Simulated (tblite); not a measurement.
Parent: `[CH3:1][CH2:2][n:3]1[cH:4][p:5][c:6]([N:7]([CH3:8])[CH3:9])[cH:10]1` with C1–C2–N3–C4 89°, C7H13N2P.

The geometries are computed with GFN2-xTB (gas phase). One conformer each, not checked by frequencies here.

```tsv
coordinate of the parent	value
C1–C2	1.529 Å
C2–N3	1.440 Å
N3–C4	1.345 Å
C4–P5	1.718 Å
P5–C6	1.782 Å
C6–N7	1.387 Å
N7–C8	1.444 Å
N7–C9	1.442 Å
C6–C10	1.373 Å
N3–C10	1.362 Å
C1–C2–N3	111.3°
C2–N3–C4	123.6°
C2–N3–C10	123.0°
C4–N3–C10	113.2°
N3–C4–P5	114.2°
C4–P5–C6	88.4°
P5–C6–N7	123.8°
P5–C6–C10	110.7°
N7–C6–C10	125.5°
C6–N7–C8	117.0°
C6–N7–C9	115.8°
C8–N7–C9	115.0°
N3–C10–C6	113.5°
```

**Question.** How does the shared frame change in `[CH3:1][CH2:2][n:3]1[cH:4][p:5][c:6]([Cl:7])[cH:8]1` with C1–C2–N3–C4 88°, C5H7ClNP? Atoms pair as C1 = C1, C2 = C2, N3 = N3, C4 = C4, P5 = P5, C6 = C6, C10 = C8 (parent first).

**Answer.** 
| parent | relative | value in the relative | change |
| --- | --- | --- | --- |
| C1–C2 | C1–C2 | 1.528 Å | -0.001 |
| C2–N3 | C2–N3 | 1.443 Å | +0.003 |
| N3–C4 | N3–C4 | 1.350 Å | +0.005 |
| C4–P5 | C4–P5 | 1.718 Å | 0.000 |
| P5–C6 | P5–C6 | 1.768 Å | -0.014 |
| C6–C10 | C6–C8 | 1.367 Å | -0.006 |
| N3–C10 | N3–C8 | 1.353 Å | -0.009 |
| C1–C2–N3 | C1–C2–N3 | 111.2° | -0.1 |
| C2–N3–C4 | C2–N3–C4 | 123.5° | -0.1 |
| C2–N3–C10 | C2–N3–C8 | 123.3° | +0.3 |
| C4–N3–C10 | C4–N3–C8 | 113.0° | -0.2 |
| N3–C4–P5 | N3–C4–P5 | 114.8° | +0.6 |
| C4–P5–C6 | C4–P5–C6 | 87.1° | -1.3 |
| P5–C6–C10 | P5–C6–C8 | 112.7° | +2.0 |
| N3–C10–C6 | N3–C8–C6 | 112.4° | -1.1 |

Of the parent's bonds, P5–C6 changes most (-0.014 Å). Bonds of the relative outside the shared frame: C6–Cl7 1.720 Å. Point group C1 → C1.

Time and hardware: of two timed runs behind this (GFN2-xTB geometry optimisation; inputs of 15 to 23 atoms), the shorter needed 0.4 s of wall time and the longer 2.4 s, on one thread of Arm Neoverse V1 or Intel Xeon Platinum 8488C. The hosts were shared, so the times are rough.
